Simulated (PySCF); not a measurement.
# Electronic structure of Th⁴⁷⁺ (thorium, charge +47) at the UHF level

Configuration: [Kr] 4d7, high-spin 4F determinant. Calculation: PySCF 2.14, in an even-tempered Gaussian basis (17 s from 5.6 bohr⁻², ratio 2.5; 12 p from 7.3 bohr⁻², ratio 2.5; 9 d from 7.3 bohr⁻², ratio 2.5; 4 f from 35 bohr⁻², ratio 2.7; 3 g from 52 bohr⁻², ratio 2.7); no relativity, point nucleus.

```
Total energy                                     : -22868.200237 hartree
One-electron energy                              : -27566.8660 hartree
Hartree (Coulomb) energy                         : 5025.0155 hartree
Exchange energy                                  : -326.3498 hartree
Kinetic energy                                   : 22877.10258 hartree
⟨S²⟩                                             : 3.7505
⟨L²⟩                                             : 12.006
Sum of ⟨r⟩                                       : 8.325 bohr
Sum of ⟨r²⟩                                      : 2.457 bohr²
Density at the nucleus (Gaussians lack the cusp) : 518000 bohr⁻³
Spin density at the nucleus                      : -2.17 bohr⁻³
```

```
shell  electrons  mean orbital energy (hartree)  spread (hartree)  rms radius, mean of both spins (bohr)
 1s α          1                    -3632.92416                 0                                 0.0194
 1s β          1                    -3632.91140                 0                                 0.0194
 2s α          1                     -701.12175                 0                                 0.0761
 2s β          1                     -700.77596                 0                                 0.0761
 2p α          3                     -679.78519                 0                                 0.0653
 2p β          3                     -679.44111                 0                                 0.0653
 3s α          1                     -236.54540                 0                                  0.185
 3s β          1                     -236.35544                 0                                  0.185
 3p α          3                     -226.39832                 0                                  0.176
 3p β          3                     -226.21590                 0                                  0.176
 3d α          5                     -207.93456           0.08486                                  0.153
 3d β          5                     -207.60853           0.27425                                  0.153
 4s α          1                     -109.45215                 0                                  0.366
 4s β          1                     -108.69254                 0                                  0.366
 4p α          3                     -104.67972                 0                                  0.365
 4p β          3                     -103.74287                 0                                  0.365
 4d α          5                      -96.15590           0.15901                                  0.351
 4d β          2                      -95.73588                 0                                  0.351
```

A non-relativistic calculation at this Z misses sizeable relativistic shifts. Spin-orbit coupling is strong in this species (close to jj coupling), so the high-spin LS determinant is a model state, not a physical level.

Spin-orbit constants ζ (cm⁻¹) from the X2C one-electron operator on these orbitals (non-relativistic here): bare nucleus, nucleus screened by l(l+1)(2l+1)/3 electrons, and screened by the Breit-Pauli mean field of the electrons.

```
shell      bare  screened nucleus  mean field
   2p  10610000          10380000    10250000
   3p   2347000           2295000     2262000
   3d    537400            477700      468800
   4p    741000            724500      714100
   4d    160500            142700      140000
```

To first order the Landé constant is A = -46650 cm⁻¹, so the lowest level has J = 9/2 and lies 26.0 eV below the centre of the term. This holds in LS coupling only, and this species is close to jj coupling.
